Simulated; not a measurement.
Compare A (`BC1C[SiH2]1`) with its isomer B (`B1C[SiH2]C1`).

Gas-phase electronic energies from the program, PBE0-D4/def2-TZVP geometries. CBS: MP2 limit from def2 TZ/QZ plus the TZ coupled-cluster correction, frozen cores. Functionals use def2-TZVPP. B3LYP here is the variant with VWN-RPA as its local correlation; programs differ in this.

(1) Which is lower in electronic energy at CCSD(T)/CBS, and by how much? (Estimate.)

(2) Give E(B) − E(A) in kcal/mol with HF/def2-TZVPP, B3LYP, B2PLYP, B3LYP-D4, BLYP-D4, PBE0-D4, CCSD/def2-TZVPP. (Estimate.)

(3) Does the order hold for the free energy at 298.15 K (harmonic terms from PBE0-D4)? (Estimate.)

Largest T1 diagnostic: 0.012.

Results:

(1) The calculation gave: B, by 20.0 kcal/mol.

(2) Computed: HF/def2-TZVPP -21.9, B3LYP -19.2, B2PLYP -19.4, B3LYP-D4 -19.2, BLYP-D4 -18.0, PBE0-D4 -20.1, CCSD/def2-TZVPP -20.2. None reverses the order clearly.

(3) The program gave: Yes: G(B) − G(A) = -19.4 kcal/mol.

From r2SCAN to r2SCAN0 (25 % exact exchange), in def2-TZVPP and without D4, E(B) − E(A) moves by −0.8 kcal/mol. Leaving LDA and LC-ωPBE aside and taking each functional with its dispersion term where it has one, the values, not all of them listed here, spread over 3.3 kcal/mol, from B97M-V to BLYP-D4.

Wall-clock times of runs on species here (11 atoms): BLYP-D4/def2-TZVPP single point (2 runs), 3.3 to 4 s each; CCSD(T)/def2-TZVPP single point (2 runs), 7.6 to 9.8 min each. They ran on 2 threads of Arm Neoverse V1 or Arm Neoverse V2. The hosts were shared with other jobs. The program was a development build.
